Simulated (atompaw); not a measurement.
# Pseudopotential generation for Cf (Z = 98): PAW (atompaw), PBE, scalar-relativistic.

atompaw 4.2.0.5 input, output lines left out:

```
Cf 98
GGA-PBE scalarrelativistic loggrid 2001 logderivrange -6 5 276
7 7 6 5 0 0
7 0 1.75
7 1 0.25
6 2 0
5 3 10
0 0 0
c
c
c
c
c
v
v
c
c
c
c
v
v
c
c
c
v
c
v
3
3.00 2.95 2.75 2.40
n
n
y
4.45
n
y
0.05
n
custom rrkj gramschmidtortho sinc
4 0.5 troulliermartins
2.20
3.00
2.00
3.00
3.00
3.00
1.70
1.70
```

All-electron outer shells of the reference configuration (PBE, scalar-relativistic, ld1.x):

```json
{"shell": "5p", "level (eV)": "-262.67", "outermost node (bohr)": "0.37", "outermost maximum (bohr)": "0.63"}
{"shell": "5d", "level (eV)": "-126.91", "outermost node (bohr)": "0.39", "outermost maximum (bohr)": "0.71"}
{"shell": "6s", "level (eV)": "-56.79", "outermost node (bohr)": "0.69", "outermost maximum (bohr)": "1.18"}
{"shell": "6p", "level (eV)": "-24.63", "outermost node (bohr)": "0.79", "outermost maximum (bohr)": "1.44"}
{"shell": "5f", "level (eV)": "-4.54", "outermost node (bohr)": "0.38", "outermost maximum (bohr)": "0.87"}
{"shell": "7s", "level (eV)": "-4.27", "outermost node (bohr)": "1.56", "outermost maximum (bohr)": "3.25"}
{"shell": "7p", "level (eV)": "-1.10", "outermost node (bohr)": "2.05", "outermost maximum (bohr)": "5.03"}
{"shell": "6d", "level (eV)": "-1.09", "outermost node (bohr)": "0.95", "outermost maximum (bohr)": "2.40"}
```

Problem. Estimate the cutoffs (Ry, on a coarse ladder) from which the occupation-weighted sum of valence levels, in a spherical-Bessel basis at the reference potential, stays within 10 and 1 mRy of its value at 400 Ry.

Solution. 70 Ry and 100 Ry.

Problem. Does the potential have ghost states?

Solution. No extra level below or beside the all-electron valence levels (s, p, d, f tested).

Problem. Is the overlap operator S = 1 + Σ q|β⟩⟨β| positive definite (Bessel basis up to 400 Ry)?

Solution. Yes: its lowest eigenvalue is 0.08 (p channel).

Problem. Which valence shell sets the plane-wave cutoff?

Solution. 5f: its level needs 70 Ry to come within 1 mRy, against 21 Ry for 6p.

Timing: the atompaw run behind this took 10 s of wall time on one thread (processor not recorded).
